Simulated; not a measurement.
Question: All-electron atom: U+ in [Rn] 5f3 7s2. All-electron calculation, scalar-relativistic Kohn-Sham, OLYP, spin-polarised, spherical densities, point nucleus; open shells are filled with parallel spins first (spin-orbit coupling, left out, can overturn this in heavy ions). Program: a radial shooting solver on a logarithmic mesh with Libxc functionals. Some entries of the table are withheld. Estimate them.

| orbital | occ. | eigenvalue (eV) | <1/r> (bohr^-1) |
|---|---|---|---|
| 1s down | 1 | -116106.5 | 123.1 |
| 1s up | 1 | -116106.5 | 123.1 |
| 2s up | 1 | -21724.78 | 28.98 |
| 2s down | 1 | -21724.77 | 28.98 |
| 2p up | 3 | -18039.18 | 24.15 |
| 2p down | 3 | -18039.17 | 24.15 |
| 3s up | 1 | -5492.737 | 10.68 |
| 3s down | 1 | -5492.463 | 10.68 |
| 3p up | 3 | -4470.138 | 9.320 |
| 3p down | 3 | -4469.852 | 9.320 |
| 3d up | 5 | -3587.083 | 8.650 |
| 3d down | 5 | -3586.860 | 8.650 |
| 4s up | 1 | -1405.716 | 4.659 |
| 4s down | 1 | -1405.525 | 4.659 |
| 4p up | 3 | -1071.730 | 4.094 |
| 4p down | 3 | -1071.566 | 4.094 |
| 4d up | 5 | -736.9879 | 3.700 |
| 4d down | 5 | -736.8089 | 3.700 |
| 4f up | 7 | -381.9400 | 3.357 |
| 4f down | 7 | -381.6647 | 3.357 |
| 5s up | 1 | -318.6197 | 2.098 |
| 5s down | 1 | -317.7164 | 2.102 |
| 5p up | 3 | -215.5379 | 1.808 |
| 5p down | 3 | -214.3097 | 1.812 |
| 5d up | 5 | -107.4333 | 1.497 |
| 5d down | 5 | -105.8090 | 1.503 |
| 6s up | 1 | -56.2466 | 0.9005 |
| 6s down | 1 | -54.3460 | 0.8947 |
| 6p up | 3 | (1) | 0.7214 |
| 6p down | 3 | (2) | 0.7116 |
| 5f up | 3 | (3) | (4) |
| 5f down | 0 | (5) | (6) |
| 7s up | 1 | -9.6395 | 0.3410 |
| 7s down | 1 | -9.4125 | 0.3338 |

Answer: 
(1) 6p up eigenvalue (eV): -31.1934
(2) 6p down eigenvalue (eV): -29.7449
(3) 5f up eigenvalue (eV): -11.5427
(4) 5f up <1/r> (bohr^-1): 0.9340
(5) 5f down eigenvalue (eV): -9.7823
(6) 5f down <1/r> (bohr^-1): 0.9196

Timing: the run behind this took 0.43 s of wall time on one thread (processor not recorded).
